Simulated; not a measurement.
Exchange energies: the exact (Fock) value of the Kohn-Sham orbitals and density-functional approximations, in hartree. Species: Fr [Rn] 7s1; Ce4+ [Xe]. All-electron calculation, non-relativistic Kohn-Sham, exchange-only B88, spin-polarised, spherical densities, point nucleus. Program: a radial shooting solver on a logarithmic mesh with Libxc functionals. Every spin shell is full or empty, so the densities are truly spherical. Functionals are evaluated on that one density, not self-consistently.

exact: Fr -394.291; Ce4+ -198.553
LDA: Fr -379.69; Ce4+ -189.43
revPBE: Fr -393.11; Ce4+ -197.97
PW91: Fr -394.30; Ce4+ -198.55
PW86: Fr -392.49; Ce4+ -198.05
B86b: Fr -394.11; Ce4+ -198.52
G96: Fr -395.98; Ce4+ -199.30
APBE: Fr -395.04; Ce4+ -199.11
TPSS: Fr -392.38; Ce4+ -197.88
MVS: Fr -394.42; Ce4+ -198.65

Timing: of two timed runs behind this, the shorter needed 0.31 s of wall time and the longer 0.44 s, on one thread (processor not recorded).
